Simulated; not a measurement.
Reactions of `[F][Ga]([SH])[SeH]`.

Program: an electronic-structure code. Geometries: PBE0-D4/def2-TZVP. ΔE: electronic, gas phase. CCSD(T)/CBS adds triple-zeta CCSD(T) − MP2 to the extrapolated MP2 energy (def2 sets, frozen cores). This one scheme is used for every species. For Ga, Ge, Se outer-core shells are correlated without core-valence functions, which leaves a few kJ/mol of doubt a bond. Scalar relativity is left out up to krypton. One conformer a species, not always the lowest.

| reaction | CCSD/CBS(def2) (kJ/mol) | HF/CBS(def2) (kJ/mol) | CCSD(T)/CBS(def2) (kJ/mol) |
| --- | --- | --- | --- |
| `[F][Ga]([SH])[SeH]` + H–F → `[F][Ga]([F])[SeH]` + H₂S | 15 | -8 | 18 |
| `[F][Ga]([SH])[SeH]` + `CC([SiH3])=C=N` → `N=C=C([SiH3])[SeH]` + `[CH3][Ga]([F])[SH]` | 97 | 110 | 95 |
| `[F][Ga]([SH])[SeH]` + H₂ → `[F][GaH][SH]` + H₂Se | 78 | 63 | 83 |
| `[F][Ga]([SH])[SeH]` + H₂ → `[F][GaH][SeH]` + H₂S | 64 | 49 | 70 |
| `[F][Ga]([SH])[SeH]` + dimethylamine → `C[N](C)[Ga]([F])[SH]` + H₂Se | 61 | 74 | 59 |
| `[F][Ga]([SH])[SeH]` + `C[O][GeH2][Cl]` → `C[O][GeH]([Cl])[SeH]` + `[F][GaH][SH]` | 27 | 36 | 25 |
| `[F][Ga]([SH])[SeH]` + `[NH2][GaH2]` → `[NH2][GaH][SeH]` + `[F][GaH][SH]` | -8 | -10 | -8 |
| `[F][Ga]([SH])[SeH]` + `CBNC` → `[CH3][Ga]([F])[SeH]` + `CNBS` | 23 | 33 | 22 |

Largest T1 diagnostic: 0.014, for `[NH2][GaH2]`.

Wall-clock times of runs on species here: PBE0-D4/def2-TZVP vibrational analysis (18 runs), 0.15 s to 3.4 min each. They ran on 2 to 4 threads of various AMD EPYC and Arm Neoverse processors (where recorded), plus one NVIDIA H100 GPU for 2 of the runs. Some shared hosts and GPUs; development build.
